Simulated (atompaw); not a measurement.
uranium PAW (atompaw): all-electron and pseudo phase curves

| Item | Value |
| --- | --- |
| Element | U (Z = 92) |
| Generator | atompaw 4.2.0.5 |
| Type | PAW |
| Functional | PBEsol |
| Relativity | scalar-relativistic |
| Frozen core | [Xe] 4f14 5d10 |
| Valence charge | 14 |
| Reference configuration | 5f2.5 6s2 6p6 6d1.5 7s2 7p0 |
| Partial waves | 6s (bound): rc 1.65 bohr; 7s (bound): rc 2.75 bohr; 6p (bound): rc 3.00 bohr; 7p (bound, empty): rc 3.00 bohr; 6d (bound): rc 3.00 bohr; 6d channel at 0.55 Ry: rc 3.00 bohr; 5f (bound): rc 1.20 bohr; 5f channel at 0.8 Ry: rc 3.00 bohr |
| Local potential | troulliermartins scheme with l = 4 at 0.5 Ry, radius 2.05 bohr |
| Core correction | smooth core density matched at 2.00 bohr |
| Augmentation charge | sinc compensation charge, radius 2.55 bohr; PAW radius 3.00 bohr; waves and projectors: custom polynom2 7 10 vanderbiltortho |

The phase is arctan(r·u′/u) with u = r·R(r), unwrapped; energies in Ry, scanned from -6 to 5 Ry. A pole is an energy at which the radial function vanishes at the test radius. The pseudo phase is shifted by a multiple of π to meet the all-electron one at the reference energy, and phase errors are pseudo minus all-electron; the curves can meet again beyond the range given. Levels narrower than the energy grid can be missing from the lists of poles. Where the grid stepped over a known ghost or core level, its pole and its step of π were put in at the level’s energy. n/a: not evaluated, since a narrow level or a reset projector energy made the automatic matching unsafe.

```json
{"channel": "s", "radius (bohr)": "3.01", "reference energy (Ry)": "-0.33", "poles, all-electron": "-3.56, 2.45", "poles, pseudo": "-3.56, 2.30", "unbroken range about the reference energy with phases within 0.05 rad": "n/a", "phase error 1 Ry above the reference energy (rad)": "n/a"}
{"channel": "p", "radius (bohr)": "3.01", "reference energy (Ry)": "-0.09", "poles, all-electron": "-1.55, 4.25", "poles, pseudo": "-1.55, -1.07, 4.62", "unbroken range about the reference energy with phases within 0.05 rad": "-1.0 to 0.9", "phase error 1 Ry above the reference energy (rad)": "+0.047"}
{"channel": "d", "radius (bohr)": "3.01", "reference energy (Ry)": "-0.20", "poles, all-electron": "0.82", "poles, pseudo": "0.82, 2.58", "unbroken range about the reference energy with phases within 0.05 rad": "below 2.0", "phase error 1 Ry above the reference energy (rad)": "-0.000"}
{"channel": "f", "radius (bohr)": "3.01", "reference energy (Ry)": "-0.35", "poles, all-electron": "-0.25, 3.89", "poles, pseudo": "-0.25, 1.80", "unbroken range about the reference energy with phases within 0.05 rad": "below 1.2", "phase error 1 Ry above the reference energy (rad)": "-0.001"}
```

An occupied level of the Bessel-basis test differs from the generator's by 0.07 Ry, so cutoffs were not judged. Note: ghost states, extra bound levels that the all-electron valence spectrum of the same l lacks: s at -29.7 eV, p at -14.6 eV (other channels not judged).

Phases in the d channel:

```json
{"E (Ry)": "-6.00", "all-electron": "1.431", "pseudo": "1.430"}
{"E (Ry)": "-5.76", "all-electron": "1.427", "pseudo": "1.427"}
{"E (Ry)": "-5.52", "all-electron": "1.424", "pseudo": "1.423"}
{"E (Ry)": "-5.28", "all-electron": "1.420", "pseudo": "1.420"}
{"E (Ry)": "-5.04", "all-electron": "1.416", "pseudo": "1.416"}
{"E (Ry)": "-4.80", "all-electron": "1.412", "pseudo": "1.411"}
{"E (Ry)": "-4.56", "all-electron": "1.407", "pseudo": "1.407"}
{"E (Ry)": "-4.32", "all-electron": "1.402", "pseudo": "1.402"}
{"E (Ry)": "-4.08", "all-electron": "1.397", "pseudo": "1.396"}
{"E (Ry)": "-3.84", "all-electron": "1.391", "pseudo": "1.390"}
{"E (Ry)": "-3.60", "all-electron": "1.384", "pseudo": "1.383"}
{"E (Ry)": "-3.36", "all-electron": "1.376", "pseudo": "1.375"}
{"E (Ry)": "-3.12", "all-electron": "1.367", "pseudo": "1.366"}
{"E (Ry)": "-2.88", "all-electron": "1.357", "pseudo": "1.356"}
{"E (Ry)": "-2.64", "all-electron": "1.345", "pseudo": "1.344"}
{"E (Ry)": "-2.40", "all-electron": "1.331", "pseudo": "1.330"}
{"E (Ry)": "-2.16", "all-electron": "1.313", "pseudo": "1.312"}
{"E (Ry)": "-1.92", "all-electron": "1.291", "pseudo": "1.290"}
{"E (Ry)": "-1.68", "all-electron": "1.263", "pseudo": "1.262"}
{"E (Ry)": "-1.44", "all-electron": "1.223", "pseudo": "1.223"}
{"E (Ry)": "-1.20", "all-electron": "1.166", "pseudo": "1.165"}
{"E (Ry)": "-0.96", "all-electron": "1.072", "pseudo": "1.071"}
{"E (Ry)": "-0.72", "all-electron": "0.892", "pseudo": "0.892"}
{"E (Ry)": "-0.48", "all-electron": "0.460", "pseudo": "0.460"}
{"E (Ry)": "-0.24", "all-electron": "-0.460", "pseudo": "-0.460"}
{"E (Ry)": "0.00", "all-electron": "-1.095", "pseudo": "-1.095"}
{"E (Ry)": "0.24", "all-electron": "-1.347", "pseudo": "-1.347"}
{"E (Ry)": "0.48", "all-electron": "-1.471", "pseudo": "-1.471"}
{"E (Ry)": "0.72", "all-electron": "-1.546", "pseudo": "-1.546"}
{"E (Ry)": "0.96", "all-electron": "-1.600", "pseudo": "-1.600"}
{"E (Ry)": "1.20", "all-electron": "-1.643", "pseudo": "-1.644"}
{"E (Ry)": "1.44", "all-electron": "-1.682", "pseudo": "-1.685"}
{"E (Ry)": "1.68", "all-electron": "-1.720", "pseudo": "-1.728"}
{"E (Ry)": "1.92", "all-electron": "-1.761", "pseudo": "-1.784"}
{"E (Ry)": "2.16", "all-electron": "-1.809", "pseudo": "-1.895"}
{"E (Ry)": "2.40", "all-electron": "-1.870", "pseudo": "-3.257"}
{"E (Ry)": "2.64", "all-electron": "-1.957", "pseudo": "-4.774"}
{"E (Ry)": "2.88", "all-electron": "-2.092", "pseudo": "-4.906"}
{"E (Ry)": "3.12", "all-electron": "-2.337", "pseudo": "-4.999"}
{"E (Ry)": "3.36", "all-electron": "-2.816", "pseudo": "-5.106"}
{"E (Ry)": "3.60", "all-electron": "-3.512", "pseudo": "-5.262"}
{"E (Ry)": "3.84", "all-electron": "-3.999", "pseudo": "-5.533"}
{"E (Ry)": "4.08", "all-electron": "-4.246", "pseudo": "-6.027"}
{"E (Ry)": "4.32", "all-electron": "-4.381", "pseudo": "-6.668"}
{"E (Ry)": "4.56", "all-electron": "-4.465", "pseudo": "-7.111"}
{"E (Ry)": "4.80", "all-electron": "-4.521", "pseudo": "-7.348"}
```

The phases are scanned on a grid, which can step over a narrow ghost, so a range of agreement may be shorter than given.

Timing: the atompaw run behind this took 11 s of wall time on one thread (processor not recorded).
